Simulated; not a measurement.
Two structures of C₂H₉BrSi, singlet, reached by relaxing down either side of one saddle point (PBE0-D4/def2-TZVP). Energies are electronic, without zero-point energy. Program: an electronic-structure code. Basis: def2-TZVPP and def2-QZVPP. Cores are frozen in the correlated methods. Filled d shells of the heavier atoms are correlated. The def2 sets are not built for correlating such inner shells, so the correlated values are less sure here. Extrapolation: Hartree–Fock as exp(−7.88 √X), correlation as X^−2.97. First:

```
13
angstrom
Si -0.2100 -0.0846 -0.8346
H 1.1612 0.4248 -1.1743
C -1.1229 1.2362 0.1198
C -0.0382 -1.6685 0.1403
H -0.8847 -0.3458 -2.1367
H 2.2362 0.8383 0.3012
Br 2.8138 1.0641 1.5901
H -1.2001 2.1590 -0.4594
H -2.1355 0.9049 0.3638
H -0.6066 1.4643 1.0555
H 0.4995 -1.4911 1.0750
H -1.0212 -2.0774 0.3875
H 0.5085 -2.4242 -0.4281
```

Second:

```xyz
13
angstrom
Si -0.2851 0.3546 -0.9385
H 2.2005 -0.4480 2.3011
C -0.9542 1.2356 0.5563
C -0.1833 -1.4873 -0.7035
H -1.0836 0.6872 -2.1460
H 2.3125 -0.1113 1.6435
Br 1.7793 1.1269 -1.3446
H -0.9748 2.3150 0.3953
H -1.9741 0.8991 0.7644
H -0.3377 1.0305 1.4342
H 0.4441 -1.7335 0.1558
H -1.1822 -1.8988 -0.5308
H 0.2387 -1.9698 -1.5870
```

Question: Which bonds change from the first to the second?

Answer: C₂H₈Si (C[SiH2]C) + HBr → C₂H₇BrSi (C[SiH](C)Br) + H₂; bonds formed: Si1–Br7, H2–H6; bonds broken: Si1–H2, H6–Br7.

Question: Give the saddle point's structure and its height above each. (Judge from chemistry; the value comes from the calculation.)

Answer: By the calculation: 1.456 eV above the first and 2.328 eV above the second (CCSD(T) at an estimated basis limit (MP2 extrapolated from triple and quadruple zeta, plus CCSD(T) − MP2 in triple zeta)).
Si1  (0.176, 0.105, -0.462)
H2  (1.596, -0.408, 0.452)
C3  (-0.941, 1.174, 0.555)
C4  (-0.289, -1.693, -0.199)
H5  (0.312, 0.270, -1.920)
H6  (1.859, 0.383, 0.235)
Br7  (1.979, 2.187, -0.491)
H8  (-1.072, 2.147, 0.083)
H9  (-1.907, 0.680, 0.693)
H10  (-0.495, 1.345, 1.537)
H11  (-0.382, -1.955, 0.858)
H12  (-1.263, -1.860, -0.675)
H13  (0.425, -2.375, -0.666)
(Å)

T1 diagnostic: at most 0.010.

For scale, one of the runs: CCSD(T)/def2-TZVPP, 278 basis functions, launched by `dft run in.yaml --threads 8 --pin off --events-out ev --progress --plain --max-ram 19148MiB`. The run took 2.7 min on 8 CPU threads of an Arm Neoverse V2 (shared host), with 7.8 GiB of host memory at its peak.
